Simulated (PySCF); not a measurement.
# `N#CC1=C[C@@H](CCl)C1=S`, C₆H₄ClNS

Geometry:
```json
{"atom": "N1", "x (Å)": "3.703", "y (Å)": "-0.669", "z (Å)": "1.176"}
{"atom": "C2", "x (Å)": "2.670", "y (Å)": "-0.410", "z (Å)": "0.750"}
{"atom": "C3", "x (Å)": "1.402", "y (Å)": "-0.079", "z (Å)": "0.253"}
{"atom": "C4", "x (Å)": "0.650", "y (Å)": "-0.482", "z (Å)": "-0.801"}
{"atom": "C5", "x (Å)": "-0.501", "y (Å)": "0.446", "z (Å)": "-0.479"}
{"atom": "C6", "x (Å)": "-1.825", "y (Å)": "-0.198", "z (Å)": "-0.115"}
{"atom": "Cl7", "x (Å)": "-2.586", "y (Å)": "-0.898", "z (Å)": "-1.572"}
{"atom": "C8", "x (Å)": "0.375", "y (Å)": "0.861", "z (Å)": "0.717"}
{"atom": "S9", "x (Å)": "0.180", "y (Å)": "1.856", "z (Å)": "1.960"}
{"atom": "H10", "x (Å)": "0.788", "y (Å)": "-1.203", "z (Å)": "-1.584"}
{"atom": "H11", "x (Å)": "-0.660", "y (Å)": "1.242", "z (Å)": "-1.211"}
{"atom": "H12", "x (Å)": "-1.689", "y (Å)": "-1.010", "z (Å)": "0.599"}
{"atom": "H13", "x (Å)": "-2.513", "y (Å)": "0.544", "z (Å)": "0.291"}
```

Method: GIAO wB97X-D/pcSseg-1 magnetisability, rotational g tensor and spin-rotation constants, non-relativistic, gas phase (PySCF). Geometry: GFN2-xTB.

Question: Give the nuclear spin-rotation constants along the inertial axes (H = +C I·J) beside the isotropic shieldings.

Answer: Rotational constants 1.8880, 0.6642, 0.5075 GHz. A star marks the isotopologue with that one atom substituted, in its own axes.
```tsv
atom	isotope	Caa (kHz)	Cbb (kHz)	Ccc (kHz)	mean (kHz)	σ (ppm)
N1	14N	0.154	0.135	0.118	0.136	-66.7
Cl7	35Cl	0.152	0.133	0.095	0.127	881.5
H10	1H	-0.159	0.088	-0.061	-0.044	22.0
H11	1H	-0.165	-0.078	0.014	-0.076	28.3
H12	1H	-0.185	-0.073	0.014	-0.082	28.6
H13	1H	-0.180	0.022	-0.052	-0.070	27.8
C2	13C*	0.129	0.246	0.213	0.196	72.7
C3	13C*	0.687	0.292	0.087	0.355	47.5
C4	13C*	0.798	0.421	0.078	0.432	-3.8
C5	13C*	0.403	0.141	0.104	0.216	123.0
C6	13C*	0.331	0.132	0.100	0.188	135.4
C8	13C*	1.256	0.382	0.111	0.583	-58.1
S9	33S*	1.261	0.815	0.094	0.723	-442.5
```
For the geometry as given, no vibrational averaging.

Timing: the PySCF run behind this (13 atoms in its input) took 92 s (wall time) on one thread of Arm Neoverse N1, with a peak memory of 0.89 GiB. The host was shared, so the time is rough.
